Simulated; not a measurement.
Reactions of `CN[Si](F)(F)OC`.

Gas-phase electronic energies from the program, PBE0-D4/def2-TZVP geometries. CBS: MP2 limit from def2 TZ/QZ plus the TZ coupled-cluster correction, frozen cores. This one scheme is used for every species. Functionals use def2-TZVPP. One conformer a species, not always the lowest.

```
                                            reaction  MP2/CBS(def2) (kJ/mol)  HF/CBS(def2) (kJ/mol)  B2PLYP (kJ/mol)
   `CN[Si](F)(F)OC` + H₂O → `CO[Si](O)(F)F` + CH₃NH₂                     -36                    -53              -43
    `CN[Si](F)(F)OC` + HCl → `CN[Si](F)(Cl)OC` + H–F                      43                     75               59
    `CN[Si](F)(F)OC` + NH₃ → `CN[Si](N)(F)F` + CH₃OH                      41                     46               41
   `CN[Si](F)(F)OC` + H–F → `CO[Si](F)(F)F` + CH₃NH₂                     -71                    -96              -81
`CN[Si](F)(F)OC` + CH₃SH → `CO[Si](F)(F)SC` + CH₃NH₂                      12                     31               19
```

(1) Give the CCSD(T)/CBS values in the same order. (Estimate.)

Largest T1 diagnostic: 0.011, for `CO[Si](F)(F)SC`.

Answers

(1) The program gave: -37, 50, 41, -73, 16 kJ/mol.

Wall-clock times of runs on species here: PBE0-D4/def2-TZVP vibrational analysis (9 runs), 0.8 s to 2 min each. They ran on 2 to 4 threads of various AMD EPYC, Arm Neoverse and Intel Xeon processors (where recorded). Some shared hosts; development build.
